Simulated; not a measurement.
Two structures of C$_{4}$H$_{12}$Cl$_{2}$N$_{2}$Zr, singlet, reached by relaxing down either side of one saddle point (PBE0-D4/def2-TZVP). Energies are electronic, without zero-point energy. Computed with an electronic-structure code (basis: def2-TZVPP and def2-QZVPP); correlated methods freeze the cores. Core potentials replace the inner electrons of the atoms past krypton. Extrapolation: Hartree–Fock as exp(−7.88 √X), correlation as X^−2.97. First:

| atom | x (Å) | y (Å) | z (Å) |
| --- | --- | --- | --- |
| Zr1 | -1.0372 | -0.8050 | 0.0119 |
| N2 | -0.9804 | 1.0123 | 0.8446 |
| C3 | -1.6839 | 2.2229 | 0.4990 |
| C4 | -0.1214 | 1.1484 | 2.0002 |
| N5 | 0.7441 | -1.0200 | -0.8752 |
| C6 | 0.8861 | -2.2924 | -1.5486 |
| C7 | 1.9160 | -0.1910 | -0.9661 |
| H8 | 1.7580 | 0.7523 | -0.4408 |
| Cl9 | -2.7345 | -0.9404 | -1.6464 |
| Cl10 | -1.1748 | -2.4999 | 1.6852 |
| H11 | -2.3185 | 2.0631 | -0.3752 |
| H12 | -0.9832 | 3.0361 | 0.2664 |
| H13 | -2.3239 | 2.5613 | 1.3249 |
| H14 | 0.3872 | 0.2031 | 2.2261 |
| H15 | -0.6906 | 1.4298 | 2.8957 |
| H16 | 0.6544 | 1.9084 | 1.8353 |
| H17 | 1.0733 | -2.1620 | -2.6225 |
| H18 | -0.0278 | -2.8949 | -1.4549 |
| H19 | 1.7046 | -2.8865 | -1.1214 |
| H20 | 2.1601 | 0.0410 | -2.0121 |
| H21 | 2.7927 | -0.6867 | -0.5263 |

Second:

Zr1  (-0.775, -0.646, -0.421)
N2  (-0.495, 1.480, 0.542)
C3  (-1.789, 2.128, 0.800)
C4  (0.353, 1.477, 1.741)
N5  (0.640, -1.806, -1.107)
C6  (1.189, -2.979, -1.711)
C7  (1.401, -0.672, -0.705)
H8  (-0.008, 1.999, -0.183)
Cl9  (-2.093, 0.179, -2.250)
Cl10  (-1.752, -1.566, 1.573)
H11  (-2.366, 2.177, -0.123)
H12  (-1.655, 3.139, 1.200)
H13  (-2.343, 1.534, 1.529)
H14  (1.323, 1.053, 1.492)
H15  (-0.116, 0.857, 2.505)
H16  (0.480, 2.491, 2.136)
H17  (1.704, -2.736, -2.650)
H18  (0.402, -3.704, -1.932)
H19  (1.920, -3.461, -1.048)
H20  (1.883, -0.108, -1.516)
H21  (2.097, -0.838, 0.129)
(Å)

Which bonds change from the first to the second?

C₄H₁₂Cl₂N₂Zr ([CH3][N]([CH3])[Zr]([Cl])([Cl])[N]([CH3])[CH3]) → C₂H₅Cl₂NZr ([CH3][N]1[CH2][Zr]1([Cl])[Cl]) + C₂H₇N (CNC) (still joined by a long Zr–N bond); bonds formed: Zr1–C7, N2–H8; bonds broken: C7–H8; bonds weakened to dative contacts: Zr1–N2.

Give the saddle point's structure and its height above each. (An estimate is asked for; the value comes from the calculation.)

Computed: 41.88 kcal/mol above the first and 21.82 kcal/mol above the second (CCSD(T) at an estimated basis limit (MP2 extrapolated from triple and quadruple zeta, plus CCSD(T) − MP2 in triple zeta)).
```
21
angstrom
Zr -1.0244 -0.8154 -0.1700
N -0.5642 1.1626 0.7220
C -1.4105 2.3142 0.4766
C 0.1214 1.2194 1.9986
N 0.5601 -1.5900 -1.0119
C 1.2897 -2.6669 -1.6123
C 1.1402 -0.2738 -0.8795
H 0.3478 0.7304 -0.1453
Cl -2.7003 -0.4931 -1.8168
Cl -1.6328 -2.2545 1.6137
H -1.8416 2.2681 -0.5259
H -0.8331 3.2449 0.5532
H -2.2384 2.3751 1.1949
H 0.8353 0.3932 2.0816
H -0.5731 1.1380 2.8430
H 0.6824 2.1576 2.1042
H 1.5548 -2.4323 -2.6510
H 0.6884 -3.5781 -1.6074
H 2.2201 -2.8650 -1.0649
H 1.3302 0.2215 -1.8409
H 2.0482 -0.2560 -0.2618
```

T1 diagnostic: at most 0.016.

Labels in which every atom is bracketed show which atoms are joined, not bond orders.

For scale, one of the runs: CCSD(T)/def2-TZVPP, 494 basis functions (an equivalent command: `dft run in.yaml --threads 6 --backend cuda`). Hardware: 6 CPU threads and a share of one NVIDIA H100, shared host. Wall time 8.6 min; peak host memory 2.6 GiB.
